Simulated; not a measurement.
C₂H₁₀N₂Si (`CC(N)[SiH2]N`). The species carries charge 0 and has multiplicity 1. The geometry is a stationary point of PBE0-D4/def2-TZVP. It is one conformer, not always the lowest.

```xyz
15

C    -1.029   -0.777    1.427
C    -0.175    0.223    0.667
N     1.242   -0.024    0.937
Si   -0.385    0.029   -1.198
N     0.928    0.794   -2.017
H    -0.760   -1.802    1.156
H    -0.891   -0.670    2.509
H    -2.092   -0.634    1.218
H    -0.494    1.239    0.956
H     1.426   -0.012    1.935
H     1.808    0.703    0.516
H    -1.629    0.704   -1.665
H    -0.483   -1.432   -1.488
H     0.736    1.360   -2.827
H     1.799    0.299   -2.126
```

What is the dipole moment at ωB97M-V/def2-TZVPP? (Best estimate.)

The program gave: 1.25 D, with components (0.58, 1.11, -0.06) D in this frame, pointing from negative to positive charge.

And with PBE, r2SCAN, B3LYP? (Best estimate.)

The calculation gave: PBE 1.29 D, r2SCAN 1.28 D, B3LYP 1.23 D.

Give the Mulliken charges with ωB97M-V, PBE, B3LYP in def2-TZVPP. (An estimate is asked.)

Computed: 
```csv
atom,ωB97M-V,PBE,B3LYP
C1,-0.34,-0.28,-0.28
C2,-0.05,0.06,0.06
N3,-0.33,-0.38,-0.38
Si4,0.37,0.32,0.42
N5,-0.41,-0.42,-0.44
H6,0.12,0.09,0.10
H7,0.09,0.07,0.07
H8,0.10,0.08,0.08
H9,0.10,0.06,0.06
H10,0.09,0.12,0.11
H11,0.11,0.14,0.13
H12,-0.05,-0.09,-0.10
H13,-0.06,-0.09,-0.10
H14,0.12,0.15,0.14
H15,0.12,0.15,0.14
```

B3LYP here is the variant with VWN-RPA as its local correlation; programs differ in this.

Wall-clock times of runs on this molecule (15 atoms): PBE0-D4/def2-TZVPP single point, 3.2 s; wB97M-V/def2-TZVPP single point, 13 s; PBE0-D4/def2-TZVP relaxation, 36 s. They ran on 4 threads of Arm Neoverse V2. The hosts were shared, so the times are rough. The program was a development build.
